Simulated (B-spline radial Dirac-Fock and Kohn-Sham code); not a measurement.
Auger decay of the N6 hole in Fm

System: the free fermium atom in the configuration 1s2 2s2 2p6 3s2 3p6 3d10 4s2 4p6 4d10 4f14 5s2 5p6 5d10 5f10 6s2 6p6 6d2 7s2 (not the ground configuration).

Input of the calculation (task.json; shells as n, l, electrons):

```json
{"items": [{
  "Z": 100,
  "q": 0,
  "cfg": [[1, 0, 2], [2, 0, 2], [2, 1, 6], [3, 0, 2], [3, 1, 6], [3, 2, 10], [4, 0, 2], [4, 1, 6], [4, 2, 10], [4, 3, 14], [5, 0, 2], [5, 1, 6], [5, 2, 10], [5, 3, 10], [6, 0, 2], [6, 1, 6], [6, 2, 2], [7, 0, 2]],
  "A": 257,
  "rrms": 5.8852,
  "do": ["binding", "quiet", "decay"],
  "holes": ["K", "L1", "L2", "L3", "M1", "M2", "M3", "M4", "M5", "N1", "N2", "N3", "N4", "N5", "N6", "N7"]
}]}
```

Launch: `python xray_run.py task.json out`

The computed values come from a B-spline atomic structure program: independent-particle rates on relativistic LDA orbitals of the hole state (multipoles up to L = 3, Coulomb Auger matrix elements, transition energies from Dirac-Fock). Kinetic energies are configuration averages from the vacuum level; the two-hole energies are estimated from single-hole states.

```csv
transition,kinetic energy (eV),width (meV),share (%)
N6-O2O4,33.16,9.85,1.3
N6-O2O5,45.13,24.9,3.3
N6-O1O6,99.73,57.5,7.7
N6-O1O7,102.1,12.8,1.7
N6-O3O4,127.0,43.3,5.8
N6-O2P1,128.4,6.33,0.8
N6-O3O5,143.1,31.1,4.1
N6-O2P2,157.6,3.55,0.5
N6-O2P3,175.0,5.41,0.7
N6-O2O6,184.1,54.8,7.3
N6-O2O7,186.1,11.5,1.5
N6-O4O4,252.5,4.03,0.5
N6-O4O5,266.7,10.4,1.4
N6-O3O6,279.7,83.6,11.1
N6-O3O7,282.2,4.50,0.6
N6-O4O6,405.9,74.7,9.9
N6-O4O7,407.3,7.99,1.1
N6-O5O6,419.6,112,14.9
N6-O5O7,422.5,2.90,0.4
N6-O6P1,500.3,10.1,1.3
N6-O6P2,529.0,9.23,1.2
N6-O6P3,546.5,12.5,1.7
N6-O6O6,556.7,45.7,6.1
N6-O6O7,559.0,74.8,10.0
```

The listed channels hold 95 % of the non-radiative rate. Summed by principal shells, of 0.751 eV in all: NOO 89.6 %, NOP 9.7 %, NOQ 0.3 %, NNP 0.2 %.
